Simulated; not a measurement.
Values are calculated unless marked as measured or tabulated.
Valence configurations of Pu+ (all share [Rn]). Level of theory: scalar-relativistic Kohn-Sham, PBE, spin-polarised, spherical densities, point nucleus; open shells are filled with parallel spins first (spin-orbit coupling, left out, can overturn this in heavy ions) (a radial shooting solver on a logarithmic mesh with Libxc functionals). Energies are relative to 5f6 7s1; eigenvalues in eV for spin up.

valence,E (eV),moment (Bohr magnetons),e(5f),e(6d),e(7p),e(7s)
5f6 7s1,0.000,7,-9.153,-,-,-9.363
5f5 7s2,2.439,5,-13.837,-,-,-10.400
5f5 6d1 7s1,2.887,7,-12.436,-8.539,-,-10.139
5f5 7s1 7p1,6.026,7,-15.191,-,-6.936,-11.619
5f5 7s1.5 7p0.5,4.346,6,-14.545,-,-6.480,-11.056
5f6 7p1,4.037,7,-10.562,-,-6.137,-
5f7,1.469,7,-5.330,-,-,-
5f6.5 6d0.5,1.565,7,-6.631,-6.070,-,-
5f4 7p3,22.182,7,-22.906,-,-8.891,-
5f5.5 7s1 7p0.5,2.456,7,-12.109,-,-6.157,-10.513

NIST lists [Rn] 5f6 7s1 as the ground configuration; this level of theory agrees among the configurations tried. The energies are those of spherical high-spin densities, not of single terms.

Cost: 10 timed runs behind this took 0.48 to 0.55 s of wall time each (median 0.51 s), on one thread (processor not recorded).
